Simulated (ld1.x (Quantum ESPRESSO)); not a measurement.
**Pseudopotential generation for Ba: PAW, LDA (PZ), scalar-relativistic.**

ld1.x (Quantum ESPRESSO) 7.5 input, shortened:

```
&input
   title='Ba', zed=56., rel=1, dft='PZ', iswitch=3,
   config='[Xe] 5d0 6s1 6p1'
 /
 &inputp
   pseudotype=3, lpaw=.true., tm=.true., lloc=-2, rcloc=3.00,
   nlcc=.true., new_core_ps=.true., rcore=3.55,
   which_augfun='BESSEL', rmatch_augfun=3.15
 /
6
6S  1  0   1.00   0.00  3.30  3.60  0.0
6S  1  0   0.00   0.25  3.30  3.60  0.0
6P  2  1   1.00   0.00  3.40  3.75  0.0
6P  2  1   0.00   0.60  3.40  3.75  0.0
5D  3  2   0.00   0.00  3.35  3.55  0.0
5D  3  2   0.00   0.30  3.35  3.55  0.0
 &test
   configts(1)='5d0 6s1 6p1'
 /
```

All-electron outer shells of the reference configuration (LDA (PZ), scalar-relativistic, ld1.x):

| shell | level (eV) | outermost node (bohr) | outermost maximum (bohr) |
| --- | --- | --- | --- |
| 5s | -34.96 | 0.80 | 1.47 |
| 5p | -19.93 | 0.86 | 1.67 |
| 6s | -3.96 | 1.96 | 4.00 |
| 5d | -2.98 | 1.00 | 2.46 |
| 6p | -1.78 | 2.34 | 5.27 |

Task: Is a potential produced?

Result: No. ld1.x (Quantum ESPRESSO) 7.5 stopped with "new_paw_hamiltonian: negative rho": the spherical valence density built from the smooth waves and the augmentation charge turned negative at some radius.

Run time: the calculation behind this lasted 0.17 s of wall time on one thread (processor not recorded).
